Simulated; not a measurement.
`[SiH3]B1C[SiH]1[SiH3]` + `CB(O)S` → `CB(S)O[SiH3]` + `[SiH3][SiH]1BC1`  (cleavage of the Si–B bond)

Isolated molecules relaxed with PBE0-D4/def2-TZVP; ΔE leaves out vibrations. CCSD(T)/CBS is the MP2 limit (def2-TZVPP, def2-QZVPP) plus CCSD(T) − MP2 in def2-TZVPP, frozen cores. Functionals use def2-TZVPP. Each species was taken in one conformer, which may not be the lowest.

```json
{"level": "PBE", "ΔE (eV)": "-0.61"}
{"level": "MP2/def2-QZVPP", "ΔE (eV)": "-0.88"}
```

(1) What does CCSD(T)/CBS give? (An estimate is asked.)

Largest T1 diagnostic among the species: 0.015.

## Answers

(1) The calculation gave: -0.83 eV. The listed levels differ from it by 0.22, -0.05 eV.

In def2-TZVPP, CCSD(T) changes the Hartree–Fock value by +0.29 eV (the triples alone add +0.04 eV) and MP2 changes it by +0.24 eV. From PBE to PBE0 (25 % exact exchange), in def2-TZVPP and without D4, ΔE moves by −0.08 eV.

CCSD(T)/CBS has its own doubt, a few kJ/mol and more with outer-core shells, so smaller differences from it don't rank the levels.

Wall-clock times of runs on species here (9 to 14 atoms): PBE0-D4/def2-TZVPP single point (4 runs), 1.9 to 4.1 s each; CCSD(T)/def2-TZVPP single point (4 runs), 28 s to 13 min each. They ran on 2 to 4 threads of Arm Neoverse V1 or Arm Neoverse V2 (where recorded). Some hosts were shared, so the times are rough. The program was a development build.
